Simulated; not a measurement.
Tc (SMILES [Tc]), sextet (core potentials on Tc).

Here is a job for the program.
Input:
```yaml
crystal:
  periodic: [false, false, false]
  atoms:
    - {symbol: Tc, position_ang: [0.00000000, 0.00000000, 0.00000000]}
basis:
  gaussian:
    orbitals: def2-SVPD
hamiltonian:
  xc: b3lyp
magnetization: {spin_polarized: true, initial_magnetization: 5}
accuracy: high
```

Q: What <S^2> does B3LYP/def2-SVPD give?

A: 8.760

Q: Give the number of basis functions at the level B3LYP/def2-SVPD.

A: 34

Q: What total energy does B3LYP/def2-SVPD give?

A: -80.7108 Eh
